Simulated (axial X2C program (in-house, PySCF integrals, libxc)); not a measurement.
NaAt: from the spin-free to the two-component result

Calculated with an in-house all-electron X2C program for linear molecules (integrals from PySCF). Spin-free means the one-electron spin-free X2C Hamiltonian; two-component (2c) means X2C with spin–orbit coupling and atomic mean-field two-electron Coulomb and Gaunt terms, so the difference of the two also holds small scalar two-electron terms. Basis: At dyall-cv3z [12s14p10d5f1g], Na dyall-cv3z [9s8p5d2f] (cores contracted in-house); Gaussian nuclei, density fitting, unrestricted open shells. Masses: At 209.987 u, Na 22.990 u.

Spin-free state: M_S = 0, Λ = 0 (closed shell); fragments At + Na.

```tsv
level	Re (Å)	ωe (cm⁻¹)	De (eV)	μ (D)
PBE0	2.791	239.6	2.973	8.72
HF	2.831	234.7	2.152	9.61
MP2	2.833	233.7	2.976	n/a
CCSD	2.832	233.9	2.908	n/a
CCSD(T)	2.833	233.2	2.969	n/a
```

Correlated methods: 8 electrons correlated (number of frozen shells: At 5 s, 4 p, 3 d, 1 f; Na 2 s, 1 p), 254 virtual spin orbitals or spinors in MP2, 78 natural virtuals in coupled cluster.

Dipoles are positive if Na is the positive end.

Two-component determinant lowest at the distance of the search:

Ω = 0 (closed shell); fragments At + Na.

```json
{"level": "PBE0", "Re (Å)": "2.813", "ωe (cm⁻¹)": "228.9", "De (eV)": "2.236", "μ (D)": "8.27"}
{"level": "HF", "Re (Å)": "2.849", "ωe (cm⁻¹)": "227.1", "De (eV)": "1.386", "μ (D)": "9.29"}
{"level": "MP2", "Re (Å)": "2.849", "ωe (cm⁻¹)": "226.6", "De (eV)": "2.229", "μ (D)": "n/a"}
{"level": "CCSD", "Re (Å)": "2.849", "ωe (cm⁻¹)": "226.6", "De (eV)": "2.165", "μ (D)": "n/a"}
{"level": "CCSD(T)", "Re (Å)": "2.850", "ωe (cm⁻¹)": "226.0", "De (eV)": "2.224", "μ (D)": "n/a"}
```

Q: From the two tables, how do the constants change at the CCSD(T) level (2c against spin-free)?

A: At the CCSD(T) level Re goes up by 0.017 Å and ωe drops by 7.2 cm⁻¹; De changes by -0.745 eV.

Occupations by symmetry block were frozen at the best pattern of an incomplete PBE0 search. Closed shells are restricted here (equal orbitals for both partners); the stretched side of such a curve lies too high. Dissociation energies refer to the lowest single-determinant-based atoms at the same level and basis. Coupled cluster ran in a truncated set of natural virtual spinors; the MP2 energy of the rest was added. (T) has no such correction and the atoms are truncated less, which lowers De at CCSD(T) by a hundredth of an eV or more. Without a current term, density functionals place determinants with orbital angular momentum somewhat too high. With the outer-core shells frozen, correlated bond lengths of heavy atoms tend to come out a few hundredths of an ångström too long.

Run times: 8 timed runs behind this (inputs of 2 atoms) took 3.1 to 15 s of wall time each (median 6.4 s), on one thread of Arm Neoverse V1. The hosts were shared, so the times are rough.
